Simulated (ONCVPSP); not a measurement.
## PBE ONCV dataset for Dy, scalar-relativistic all-electron reference.

dysprosium (Dy), optimised norm-conserving Vanderbilt (ONCV), made with ONCVPSP 4.0.1 (PBE, scalar-relativistic). Core [Kr] 4d10, reference 4f10 5s2 5p6 6s2. Waves: 5s+6s: rc 2.15 bohr, ncon 4, nbas 8, qcut 6.2 1/bohr, 2 projectors; 5p: rc 2.00 bohr, ncon 4, nbas 9, qcut 7.5 1/bohr, 1 projector; d scattering state at 0.42 Ha: rc 1.85 bohr, ncon 4, nbas 7, qcut 4.8 1/bohr, 2 projectors, debl 1.9 Ha; 4f: rc 1.45 bohr, ncon 3, nbas 8, qcut 9.7 1/bohr, 2 projectors, debl 3 Ha. Local part: polynomial inside 1.10 bohr (lpopt 3, dvloc0 3 Ha). Core correction: Teter function, fcfact 2.25, rcfact 1.2.

All-electron outer shells of the reference configuration (PBE, scalar-relativistic, ld1.x):

```json
{"shell": "5s", "level (eV)": "-48.92", "outermost node (bohr)": "0.63", "outermost maximum (bohr)": "1.16"}
{"shell": "5p", "level (eV)": "-25.35", "outermost node (bohr)": "0.67", "outermost maximum (bohr)": "1.33"}
{"shell": "6s", "level (eV)": "-3.75", "outermost node (bohr)": "1.57", "outermost maximum (bohr)": "3.48"}
{"shell": "4f", "level (eV)": "-3.11", "outermost node (bohr)": "–", "outermost maximum (bohr)": "0.54"}
```

Q: Does the generator finish with these settings?

A: No. ONCVPSP 4.0.1 stopped with "sratom123: lschfb convergence ERROR n,l,iter= 4 3 4": the all-electron bound-state solver failed for one shell.

The ONCVPSP run behind this lasted 0.06 s of wall time on one thread (processor not recorded). The command was `oncvpsp.x < Dy.dat > Dy.out`.
